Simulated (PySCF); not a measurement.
Highest occupied level (eV) of eight compounds of closed-shell metals: PBE beside r2SCAN, computed with PySCF for isolated molecules in the bases named; differences from unrounded values. The eight are the first of their class met in an unordered collection, after screening for sound electronic states; none was chosen by its value. Each molecule has one DFT geometry for both levels.

```
molecule                                                                                                                                            basis  r2SCAN    PBE  difference
----------------------------------------------------------------------------------------------------------------------------------------------  ---------  ------  -----  ----------
Al(F)(Br)(Me) (CH3AlBrF), SMILES [CH3][Al]([F])[Br]                                                                                             def2-TZVP   -7.65  -7.32        0.33
Mg(OMe)(SeH) (CH4MgOSe), SMILES C[O][Mg][SeH]                                                                                                   def2-TZVP   -5.96  -5.69        0.27
Al(Me)2(OH)(OH2) (C2H9AlO2), SMILES O.[CH3][Al]([CH3])[OH] (of its parts, which are bonded in the computed structure), neutral, multiplicity 1  def2-TZVP   -6.02  -5.76        0.27
C3H8MgO, SMILES C[CH](C)[Mg][OH]                                                                                                                def2-TZVP   -5.32  -5.22        0.10
Zn(Br)(OSiH3) (BrH₃OSiZn), SMILES [SiH3][O][Zn][Br]                                                                                             def2-TZVP   -7.38  -7.04        0.33
Al(vinyl)(OH)2 (C₂H₅AlO₂), SMILES C=[CH][Al]([OH])[OH]                                                                                          def2-TZVP   -6.93  -6.73        0.20
Mg(Me)(Et) (C₃H₈Mg), SMILES C[CH2][Mg][CH3]                                                                                                     def2-TZVP   -5.18  -4.99        0.19
Ga(OH)(SiH3)2 (GaH₇OSi₂), SMILES [OH][Ga]([SiH3])[SiH3]                                                                                         def2-TZVP   -6.43  -6.20        0.23
```

PBE lies below r2SCAN in 0 and above it in 8 of the eight; the mean signed difference is 0.24 and the largest 0.33 eV.
